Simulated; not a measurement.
## Energy profile

The step: GaH₃O₂ ([OH][GaH][OH]) + CH₄ → CH₅GaO₂ ([CH3][Ga]([OH])[OH]) + H₂; bonds formed: Ga1–C6, H2–H5; bonds broken: Ga1–H2, H5–C6 (atoms numbered as in the saddle structure below).

```tsv
atom	x (Å)	y (Å)	z (Å)
Ga1	-0.4813	0.4939	-0.1203
H2	1.0205	1.2210	-0.7393
O3	-1.6052	0.0939	-1.4527
O4	-1.0657	1.2568	1.3817
H5	1.1606	0.2436	-0.2590
C6	0.8897	-1.0475	0.4550
H7	-1.1910	0.0667	-2.3169
H8	-1.8653	1.7687	1.2441
H9	0.4582	-1.9192	-0.0416
H10	0.7033	-1.0694	1.5307
H11	1.9761	-1.1087	0.3183
```

Electronic energies by CCSD(T) at an estimated basis limit (MP2 extrapolated from triple and quadruple zeta, plus CCSD(T) − MP2 in triple zeta), on PBE0-D4/def2-TZVP structures; CH7GaO2, closed shell; no counterpoise correction. Basis: def2-TZVPP and def2-QZVPP; cores frozen in the correlated methods. Filled d shells of the heavier atoms are correlated. The def2 sets are not built for correlating such inner shells, so the correlated values are less sure here. Extrapolation: Hartree–Fock as exp(−7.88 √X), correlation as X^−2.97.

Give the profile in kcal/mol, counted from the separated reactants. (To be estimated.)

Computed:
```
                                                                                                                    point  kcal/mol
      separated: GaH3O2 (linked as [OH][GaH][OH]; Ga1, H2, O3, O4, H7, H8; singlet) + CH4 (H5, C6, H9, H10, H11; singlet)      0.00
                                                                                                          start structure     -2.15
                                                                                                                   saddle     54.09
                                                                                                            end structure      4.91
separated: CH5GaO2 (linked as [CH3][Ga]([OH])[OH]; Ga1, O3, O4, C6, H7, H8, H9, H10, H11; singlet) + H2 (H2, H5; singlet)      5.92
```

T1 diagnostic: at most 0.015.

For scale, one of the runs: CCSD(T)/def2-TZVPP, 239 basis functions, launched by `dft run in.yaml --threads 8 --pin off --events-out ev --progress --plain --max-ram 19148MiB`. Time: 22 s of wall clock on 8 CPU threads of an Intel Xeon 6975P-C; the host was shared. Peak host memory: 5.3 GiB.
